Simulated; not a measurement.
Calculated with an electronic-structure code (gas phase, PBE0-D4/def2-TZVP geometries, no zero-point term in ΔE). CCSD(T)/CBS is the MP2 limit (def2-TZVPP, def2-QZVPP) plus CCSD(T) − MP2 in def2-TZVPP, frozen cores. DFT in def2-TZVPP. def2 core potentials past Kr. For Sb outer-core shells are correlated without core-valence functions, which leaves a few kJ/mol of doubt a bond. Scalar relativity is left out up to krypton. One conformer a species, not always the lowest.

`B[CH](Cl)[Zn][F]` + `[SiH3][SbH2]` → `[BH2][SbH][SiH3]` + `[F][Zn][CH2]Cl`  (formal exchange of groups at a B–C bond)

```json
{"level": "ωB97M-V", "ΔE (kJ/mol)": "33.8"}
{"level": "r2SCAN", "ΔE (kJ/mol)": "37.0"}
{"level": "HF/def2-TZVPP", "ΔE (kJ/mol)": "16.7"}
{"level": "MP2/CBS(def2)", "ΔE (kJ/mol)": "23.2"}
```

(1) What does CCSD(T)/CBS give? (Estimate.)

Largest T1 diagnostic among the species: 0.015.

Answers

(1) The calculation gave: +26.5 kJ/mol. The listed levels differ from it by 7.3, 10.5, -9.8, -3.3 kJ/mol.

From PBE to PBE0 (25 % exact exchange), in def2-TZVPP and without D4, ΔE moves by −3.6 kJ/mol. In def2-TZVPP, CCSD(T) changes the Hartree–Fock value by +13.3 kJ/mol (the triples alone add +3.2 kJ/mol) and MP2 changes it by +9.9 kJ/mol.

CCSD(T)/CBS has its own doubt, a few kJ/mol and more with outer-core shells, so smaller differences from it don't rank the levels.

Wall-clock times of runs on species here (6 to 9 atoms): PBE0-D4/def2-TZVPP single point (4 runs), 2.2 to 3.5 s each; PBE0-D4/def2-TZVP vibrational analysis (3 runs), 62 s to 2.6 min each. They ran on 2 to 4 threads of Arm Neoverse V1 or Arm Neoverse V2 (where recorded). Some hosts were shared, and the program was a development build.
